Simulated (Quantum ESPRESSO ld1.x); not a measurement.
Fm20+, configuration [Hg].

Calculated with ld1.x of Quantum ESPRESSO 7.5: Dirac Kohn-Sham, PBEsol, spin-unpolarised, spherical densities, point nucleus.

Energy parts (eV):
total: -946595
kinetic: 1228823
electron-nucleus: -2471740
Hartree: 310870
exchange-correlation: -14547

Orbitals (lengths in bohr, moments of r in powers of bohr; r(max) is where P^2 peaks; r(90%) holds 90 % of the orbital's charge):
| orbital | occ. | eigenvalue (eV) | r(max) | <r^4> | <1/r> | r(90%) |
|---|---|---|---|---|---|---|
| 1s1/2 | 2 | -142979 | 0.0069 | 1.231e-07 | 144.9 | 0.0224 |
| 2s1/2 | 2 | -27955.4 | 0.042 | 0.00001597 | 37.34 | 0.0787 |
| 2p1/2 | 2 | -27025.5 | 0.030 | 8.901e-06 | 37.14 | 0.0677 |
| 2p3/2 | 4 | -21172.8 | 0.040 | 0.00001970 | 25.11 | 0.0828 |
| 3s1/2 | 2 | -7578.58 | 0.120 | 0.0005675 | 13.41 | 0.191 |
| 3p1/2 | 2 | -7159.32 | 0.111 | 0.0004744 | 13.27 | 0.184 |
| 3p3/2 | 4 | -5780.69 | 0.130 | 0.0008430 | 10.07 | 0.212 |
| 3d3/2 | 4 | -5145.87 | 0.100 | 0.0005216 | 9.976 | 0.188 |
| 3d5/2 | 6 | -4881.56 | 0.105 | 0.0006106 | 9.396 | 0.196 |
| 4s1/2 | 2 | -2349.39 | 0.268 | 0.01099 | 5.756 | 0.399 |
| 4p1/2 | 2 | -2156.77 | 0.262 | 0.01096 | 5.633 | 0.399 |
| 4p3/2 | 4 | -1780.43 | 0.300 | 0.01818 | 4.536 | 0.453 |
| 4d3/2 | 4 | -1483.36 | 0.286 | 0.01805 | 4.367 | 0.454 |
| 4d5/2 | 6 | -1416.49 | 0.295 | 0.02060 | 4.162 | 0.469 |
| 4f5/2 | 6 | -1026.03 | 0.247 | 0.01873 | 3.931 | 0.460 |
| 4f7/2 | 8 | -1007.31 | 0.251 | 0.01992 | 3.855 | 0.467 |
| 5s1/2 | 2 | -870.919 | 0.537 | 0.1646 | 2.663 | 0.781 |
| 5p1/2 | 2 | -790.215 | 0.550 | 0.1853 | 2.557 | 0.806 |
| 5p3/2 | 4 | -685.895 | 0.621 | 0.2910 | 2.159 | 0.902 |
| 5d3/2 | 4 | -566.080 | 0.646 | 0.3812 | 1.987 | 0.968 |
| 5d5/2 | 6 | -549.089 | 0.667 | 0.4257 | 1.915 | 0.995 |
| 6s1/2 | 2 | -425.545 | 1.01 | 1.759 | 1.390 | 1.41 |

The highest occupied level is 6s1/2 at -425.55 eV. For comparison, the ionisation energy in NIST's Atomic Spectra Database is 430 eV (theoretical). In exact Kohn-Sham theory the highest level is minus the ionisation energy, but local and semilocal functionals leave it too shallow, through self-interaction and a potential that decays too fast; potentials with the right tail come closer.

Run time: the calculation behind this took 0.81 s on one thread (processor not recorded).
